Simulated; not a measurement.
Several starts with the same atoms were relaxed. Al(Me)3, drawn as [CH3][Al]([CH3])[CH3]. Multiplicity 1 throughout.

Atoms are numbered as in this geometry, which each start damages in one way:

```xyz
13

Al    -0.0077     0.0010     0.0064
C     -1.3996    -1.4187    -0.1723
H     -1.1395    -2.1693    -0.9257
H     -2.3715    -1.0090    -0.4739
H     -1.5631    -1.9698     0.7604
C     -0.1564     1.6915    -1.0442
H      0.6161     1.7672    -1.8168
H     -0.0454     2.5859    -0.4213
H     -1.1193     1.7824    -1.5595
C      1.5506    -0.2713     1.2211
H      1.9627     0.6750     1.5891
H      2.3797    -0.7948     0.7337
H      1.2935    -0.8702     2.1031
```
Charge 0, spin multiplicity 1.

Method: PBE0/def2-TZVP, restricted.

```csv
,start,first stationary point,final structure,point group,ΔE (kcal/mol)
A,all coordinates scaled by 0.88,very flat minimum,same bonds,C1,0.0
B,"every atom displaced at random, sigma 0.20 A",minimum,same bonds,C1,0.0
C,bond C10-H12 stretched by 1.4 A,minimum,same bonds,C3h,0.0
D,"every atom displaced at random, sigma 0.10 A",minimum,same bonds,C1,0.0
E,"every atom displaced at random, sigma 0.30 A",minimum,same bonds,C3,0.0
```

ΔE is the electronic energy of the final structure above the lowest one found. The methyl groups turn almost freely, so the point groups depend on where the optimiser stopped on a very flat surface and do not establish distinct conformers. Bonds are judged by distance (1.2 times the sum of covalent radii, 1.32 for bridging hydrogen, 1.5 where pieces are held stiffly; atoms across a flat four-ring of two O, N, S or halogen bridges, and doubly bridged s-block atoms, are not joined). An optimiser finds the nearest stationary point, so a lower structure may exist.
